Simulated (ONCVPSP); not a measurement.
PBE ONCV dataset for promethium (Pm), scalar-relativistic all-electron reference.

ONCVPSP 4.0.1 input, shortened (lines: element, Z, core and valence counts, functional; n l f; lmax; l rc ep ncon nbas qcut; lloc lpopt rc5 dvloc0; l nproj debl; icmod fcfact rcfact), PBE, scalar-relativistic:

```
  Pm 61.00    9    4        4      upf
    1    0    2.00
    2    0    2.00
    2    1    6.00
    3    0    2.00
    3    1    6.00
    3    2   10.00
    4    0    2.00
    4    1    6.00
    4    2   10.00
    4    3    5.00
    5    0    2.00
    5    1    6.00
    6    0    2.00
    3
    0    2.25    0.00    4    8    5.20
    1    2.50    0.00    4    8    4.40
    2    2.05    0.05    4    8    5.10
    3    1.45    0.00    4    8   11.50
    4    5    1.35   -1.00
    0    2    1.70
    1    2    2.30
    2    2    1.10
    3    1    2.40
    0    0.00    0.00
```

All-electron outer shells of the reference configuration (PBE, scalar-relativistic, ld1.x):

```
shell  level (eV)  outermost node (bohr)  outermost maximum (bohr)
   5s      -41.87                   0.70                      1.29
   5p      -22.67                   0.75                      1.46
   6s       -3.54                   1.74                      3.72
   4f       -2.15                      –                      0.64
```

Results:

- Cutoffs needed: 58 Ha and 65 Ha (the cutoffs (Ha) at which the residual kinetic energy of the hardest occupied pseudo-wave falls to 1 and 0.1 mHa per electron)
- Ghost test: no bound ghost flagged; GHOST(+) flagged for s at 3.6 eV, p at 109.5 eV
- Configuration tests: tests left out (the all-electron energies of this program are off by 10 to 40 meV for near-neutral 4f atoms)

Generation and tests took about 4.3 s on one core of a shared server CPU.
